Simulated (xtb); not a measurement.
C3H7O, charge -1, singlet, at a GFN2-xTB geometry (a state made from the parent by changing its charge), atoms displaced at random by about 0.02 Å a coordinate. Base run: GFN2-xTB (xtb).

Input for xtb:
```
$ xtb mol.xyz --gfn 2 --chrg -1 --opt --json

# file mol.xyz
11

C     -1.13589686    -0.82520002     0.00715981
C     -0.05232825     0.31140087    -0.23850596
C      1.32496553    -0.41320078    -0.23171914
O     -0.16773494     1.28404736     0.57299418
H     -0.96503289    -1.26403040     0.99080350
H     -1.01182972    -1.66572960    -0.78932235
H     -2.12452284    -0.46619101    -0.05858448
H     -0.22873460     0.56710091    -1.34917570
H      1.51439891    -0.82077867     0.79664304
H      1.39967796    -1.18872127    -0.96823372
H      2.14260502     0.30730710    -0.43607797
```

Base: optimiser steps 6.

A changed run: ΔE vs base (kJ/mol) -249.9; optimiser steps 7.

Which change was made?
(A) opt level = crude
(B) opt level = lax
(C) engine = inertial
(D) engine = lbfgs
(E) alpb = ch2cl2

E, alpb = ch2cl2
